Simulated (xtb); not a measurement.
Relaxation of C2H6F2Si (intended: SMILES C[SiH2]C(F)F; torsions set: C1-Si2-C3-F4 = -60 deg, H6-C1-Si2-C3 = -60 deg). Method: GFN2-xTB in xtb.

```bash
xtb start.xyz --gfn 2 --chrg 0 --uhf 0 --ohess vtight --cycles 600 --iterations 500
```

```xyz
11

C      0.227561    -0.907732     1.244226
Si     0.153555    -0.491883    -0.574392
C     -0.348013     1.293531    -0.792733
F     -1.591905     1.496368    -0.226636
F      0.578116     2.112313    -0.175825
H      0.971507    -0.253498     1.743348
H      0.526052    -1.968865     1.368169
H     -0.770804    -0.748585     1.701035
H     -0.832019    -1.360679    -1.234183
H      1.476968    -0.705175    -1.178235
H     -0.391017     1.534205    -1.874774
```

Output:

```
   -------------------------------------------------
          |                Calculation Setup                |
           -------------------------------------------------

          program call               : xtb start.xyz --gfn 2 --chrg 0 --uhf 0 --ohess vtight --cycles 600 --iterations 500
          coordinate file            : start.xyz


           -------------------------------------------------
          |                 G F N 2 - x T B                 |
           -------------------------------------------------

        Reference                      10.1021/acs.jctc.8b01176
      * Hamiltonian:
        H0-scaling (s, p, d)           1.850000    2.230000    2.230000
        zeta-weighting                 0.500000
      * Dispersion:
        s8                             2.700000
        a1                             0.520000
        a2                             5.000000
        s9                             5.000000
      * Repulsion:
        kExp                           1.500000    1.000000
        rExp                           1.000000
      * Coulomb:
        alpha                          2.000000
        third order                    shell-resolved
        anisotropic                    true
        a3                             3.000000
        a5                             4.000000
        cn-shift                       1.200000
        cn-exp                         4.000000
        max-rad                        5.000000


          ...................................................
          :                      SETUP                      :
          :.................................................:
          :  # basis functions                  32          :
          :  # atomic orbitals                  31          :
          :  # shells                           17          :
          :  # electrons                        32          :
          :  max. iterations                   500          :
          :  Hamiltonian                  GFN2-xTB          :
          :  restarted?                      false          :
          :  GBSA solvation                  false          :
          :  PC potential                    false          :
          :  electronic temp.          300.0000000     K    :
          :  accuracy                    1.0000000          :
          :  -> integral cutoff          0.2500000E+02      :
          :  -> integral neglect         0.1000000E-07      :
          :  -> SCF convergence          0.1000000E-05 Eh   :
          :  -> wf. convergence          0.1000000E-03 e    :
          :  Broyden damping             0.4000000          :
          :  net charge                          0          :
          :  unpaired electrons                  0          :
          ...................................................

 iter      E             dE          RMSdq      gap      omega  full diag
   1    -18.5482172 -0.185482E+02  0.595E+00    6.38       0.0  T
   2    -18.6314453 -0.832282E-01  0.392E+00    5.67       1.0  T
   3    -18.6351041 -0.365880E-02  0.264E+00    6.03       1.0  T
   4    -18.6351596 -0.554651E-04  0.928E-01    6.06       1.0  T
   5    -18.6361862 -0.102659E-02  0.472E-01    6.15       1.0  T
   6    -18.6363091 -0.122880E-03  0.185E-01    6.01       1.0  T
   7    -18.6363468 -0.377212E-04  0.841E-02    6.02       1.0  T
   8    -18.6363495 -0.271957E-05  0.990E-03    6.02       3.0  T
   9    -18.6363495  0.338825E-07  0.596E-03    6.02       5.1  T
  10    -18.6363495 -0.654634E-07  0.156E-03    6.02      19.3  T
  11    -18.6363495 -0.890914E-09  0.453E-04    6.02      66.6  T
  12    -18.6363495 -0.428653E-09  0.122E-04    6.02     247.2  T

   *** convergence criteria satisfied after 12 iterations ***

         #    Occupation            Energy/Eh            Energy/eV
      -------------------------------------------------------------
         1        2.0000           -0.8292176             -22.5642
       ...           ...                  ...                  ...
        10        2.0000           -0.4959153             -13.4945
        11        2.0000           -0.4851198             -13.2008
        12        2.0000           -0.4831058             -13.1460
        13        2.0000           -0.4815133             -13.1026
        14        2.0000           -0.4482898             -12.1986
        15        2.0000           -0.4321423             -11.7592
        16        2.0000           -0.4179369             -11.3726 (HOMO)
        17                         -0.1966941              -5.3523 (LUMO)
        18                         -0.1832487              -4.9864
        19                         -0.1807705              -4.9190
        20                         -0.0997582              -2.7146
        21                         -0.0859489              -2.3388
       ...                                ...                  ...
[...]
    10   1 H    0.996 --     2 Si   0.893
    11   1 H    0.999 --     3 C    0.974
 ---------------------------------------------------------------------------

Topologies differ in total number of bonds
Writing topology from bond orders to xtbtopo.mol

molecular dipole:
                 x           y           z       tot (Debye)
 q only:        0.401      -1.383      -0.334
   full:        0.327      -1.128      -0.302       3.083
molecular quadrupole (traceless):
                xx          xy          yy          xz          yz          zz
Molecule has the following symmetry elements: (sigma)
It seems to be the Cs point group
 q only:       -0.888       0.909      -3.796       0.011      -0.487       4.684
  q+dip:       -1.773       0.837      -4.268       0.515      -2.449       6.041
   full:       -2.101       0.406      -3.192       0.550      -2.549       5.294

           -------------------------------------------------
          |                Geometry Summary                 |
           -------------------------------------------------

      molecular mass/u    :       96.1514213
   center of mass at/Å    :       -0.1507745       0.5478498      -0.1929695
  moments of inertia/u·Å² :        0.9357349E+02   0.2034028E+03   0.2089384E+03
rotational constants/cm⁻¹ :        0.1801539E+00   0.8287806E-01   0.8068229E-01

 * 9 selected distances

     #   Z          #   Z                                           value/Å
     1   6 C        2  14 Si                                      1.8905174 (max)
     3   6 C        4   9 F                                       1.3645652
     3   6 C        5   9 F                                       1.3645704
     1   6 C        6   1 H                                       1.0880733
     1   6 C        7   1 H                                       1.0862620 (min)
     1   6 C        8   1 H                                       1.0880738
     2  14 Si       9   1 H                                       1.4639882
     2  14 Si      10   1 H                                       1.4639852
     3   6 C       11   1 H                                       1.0985872

 * 4 distinct bonds (by element types)

   Z      Z             #   av. dist./Å        max./Å        min./Å
   1 H    6 C           4     1.0902491     1.0985872     1.0862620
   6 C    9 F           2     1.3645678     1.3645704     1.3645652
   1 H   14 Si          2     1.4639867     1.4639882     1.4639852
   6 C   14 Si          1     1.8905174     1.8905174     1.8905174

           -------------------------------------------------
          |               Frequency Printout                |
           -------------------------------------------------
 projected vibrational frequencies (cm⁻¹)
eigval :       -0.00    -0.00    -0.00     0.00     0.00     0.00
eigval :       44.45   119.77   123.02   204.50   337.72   454.89
eigval :      489.59   581.84   616.21   685.92   749.03   781.49
eigval :      823.64   840.95   994.74  1075.61  1237.44  1281.53
eigval :     1362.43  1459.29  1463.81  2268.35  2272.56  2895.44
eigval :     3022.63  3024.15  3041.40
 reduced masses (amu)
   1: 16.96   2: 14.34   3: 17.80   4: 17.44   5: 19.27   6: 19.02   7: 14.23   8:  2.00
   9: 13.00  10: 15.53  11: 20.74  12:  5.50  13: 16.72  14:  2.70  15: 10.63  16:  4.47
  17:  1.97  18: 15.92  19:  3.95  20:  5.13  21: 14.11  22: 13.53  23:  4.40  24:  2.15
  25:  3.09  26:  1.60  27:  1.58  28:  2.17  29:  1.55  30:  1.74  31:  1.96  32:  1.50
  33:  1.74
 IR intensities (km·mol⁻¹)
   1:  0.73   2:  0.58   3:  0.43   4:  0.64   5:  0.96   6:  0.98   7:  0.79   8:  0.35
   9:  3.24  10:  0.03  11: 37.29  12: 54.99  13:  7.34  14: 20.41  15: 31.93  16: 90.44
  17:123.81  18:154.04  19: 85.46  20:191.34  21:135.66  22: 68.07  23: 29.73  24:  5.37
  25: 17.94  26:  2.81  27:  0.59  28:445.58  29:133.57  30: 47.25  31: 12.73  32:  6.55
  33: 18.47
 Raman intensities (Ä⁴*amu⁻¹)
   1:  0.00   2:  0.00   3:  0.00   4:  0.00   5:  0.00   6:  0.00   7:  0.00   8:  0.00
   9:  0.00  10:  0.00  11:  0.00  12:  0.00  13:  0.00  14:  0.00  15:  0.00  16:  0.00
  17:  0.00  18:  0.00  19:  0.00  20:  0.00  21:  0.00  22:  0.00  23:  0.00  24:  0.00
  25:  0.00  26:  0.00  27:  0.00  28:  0.00  29:  0.00  30:  0.00  31:  0.00  32:  0.00
  33:  0.00
 output can be read by thermo (or use thermo option).
 writing <g98.out> molden fake output.
 recommended (thermochemical) frequency scaling factor: 1.0
           -------------------------------------------------
          |             Thermodynamic Functions             |
           -------------------------------------------------

cs  symmetry found (for desy threshold:  0.10E+00) used in thermo

          ...................................................
          :                      SETUP                      :
          :.................................................:
          :  # frequencies                          27      :
          :  # imaginary freq.                       0      :
          :  linear?                             false      :
          :  only rotor calc.                    false      :
          :  symmetry                               cs      :
          :  rotational number                       1      :
          :  scaling factor                  1.0000000      :
          :  rotor cutoff                   50.0000000 cm⁻¹ :
          :  imag. cutoff                  -20.0000000 cm⁻¹ :
          :.................................................:

    mode    ω/cm⁻¹     T·S(HO)/kcal·mol⁻¹    T·S(FR)/kcal·mol⁻¹   T·S(vib)
   ------------------------------------------------------------------------
       1     44.45    -1.50568 ( 38.45%)    -1.09073 ( 61.55%)    -1.25028
       2    119.77    -0.92547 ( 97.05%)    -0.79751 (  2.95%)    -0.92170
       3    123.02    -0.91006 ( 97.34%)    -0.78959 (  2.66%)    -0.90686
       4    204.50    -0.62380 ( 99.64%)    -0.63914 (  0.36%)    -0.62385
   ------------------------------------------------------------------------

   temp. (K)  partition function   enthalpy   heat capacity  entropy
                                   cal/mol     cal/K/mol   cal/K/mol   J/K/mol
 298.15  VIB   84.2                 2839.875     18.104     17.456
         ROT  0.152E+06              888.752      2.981     26.697
         INT  0.128E+08             3728.627     21.085     44.153
         TR   0.912E+27             1481.254      4.968     39.583
         TOT                        5209.8808    26.0529    83.7361   350.3519

       T/K    H(0)-H(T)+PV         H(T)/Eh          T*S/Eh         G(T)/Eh
   ------------------------------------------------------------------------
    298.15    0.830247E-02    0.817789E-01    0.397857E-01    0.419931E-01
   ------------------------------------------------------------------------

         :::::::::::::::::::::::::::::::::::::::::::::::::::::
         ::                  THERMODYNAMIC                  ::
         :::::::::::::::::::::::::::::::::::::::::::::::::::::
         :: total free energy         -18.481167623577 Eh   ::
         ::.................................................::
         :: total energy              -18.523160763110 Eh   ::
         :: zero point energy           0.073476392224 Eh   ::
         :: G(RRHO) w/o ZPVE           -0.031483252691 Eh   ::
         :: G(RRHO) contrib.            0.041993139533 Eh   ::
         :::::::::::::::::::::::::::::::::::::::::::::::::::::

optimized geometry written to: xtbopt.xyz


           -------------------------------------------------
          | TOTAL ENERGY              -18.523160763110 Eh   |
          | TOTAL ENTHALPY            -18.441381897334 Eh   |
          | TOTAL FREE ENERGY         -18.481167623577 Eh   |
          | GRADIENT NORM               0.000025391722 Eh/α |
          | HOMO-LUMO GAP               5.776546461918 eV   |
           -------------------------------------------------
```

Outcome: the intended bonds are there; minimum. Bonds are judged by distance (1.2 times the sum of covalent radii, 1.32 for bridging hydrogen, 1.5 where pieces are held stiffly; atoms across a flat four-ring of two O, N, S or halogen bridges, and doubly bridged s-block atoms, are not joined).
